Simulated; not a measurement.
Results of a calculation; reference values are marked as such.
Species: Au IV. Configuration: [Xe] 4f14 5d8. Level of theory: scalar-relativistic Kohn-Sham, TASK exchange with Perdew-Wang LDA correlation, spin-polarised, spherical densities, finite nucleus; open shells are filled with parallel spins first (spin-orbit coupling, left out, can overturn this in heavy ions); meta-GGA in the generalised Kohn-Sham scheme; Fermi nuclear charge, rms radius 5.4371 fm (a radial shooting solver on a logarithmic mesh with Libxc functionals).

Normalised radial functions P(r) = r R(r), r in bohr:

r,5p down,5d up
0.001547,0.0050,0.0000
0.00208,0.0082,0.0001
0.002796,0.0132,0.0001
0.003759,0.0214,0.0003
0.005095,0.0347,0.0007
0.00685,0.0548,0.0015
0.00921,0.0847,0.0033
0.01238,0.1270,0.0070
0.01665,0.1816,0.0147
0.02238,0.2425,0.0299
0.03009,0.2912,0.0580
0.04046,0.2929,0.1054
0.05439,0.2022,0.1751
0.07313,-0.0047,0.2564
0.09832,-0.2714,0.3111
0.1322,-0.4225,0.2710
0.1792,-0.2413,0.0708
0.2409,0.2403,-0.2346
0.3238,0.6093,-0.4529
0.4354,0.3911,-0.3552
0.5854,-0.3509,0.0808
0.787,-1.0100,0.6091
1.058,-1.1029,0.9182
1.423,-0.7310,0.8792
1.913,-0.3123,0.6001
2.572,-0.0795,0.2862
3.457,-0.0104,0.0903
4.648,-0.0006,0.0172
6.249,0.0000,0.0016

5p down: eigenvalue -97.774 eV, 3 radial nodes at r = 0.0727, 0.210, 0.515 bohr, <r> = 1.06 bohr, 90 % of the charge inside 1.54 bohr. 5d up: eigenvalue -41.850 eV, 2 radial nodes at r = 0.193, 0.559 bohr, <r> = 1.41 bohr, 90 % of the charge inside 2.11 bohr.

Empty levels of this run are not shown, since the potential may be unsettled where no density lies.

The run behind this needed 0.31 s of wall time on one thread (processor not recorded).
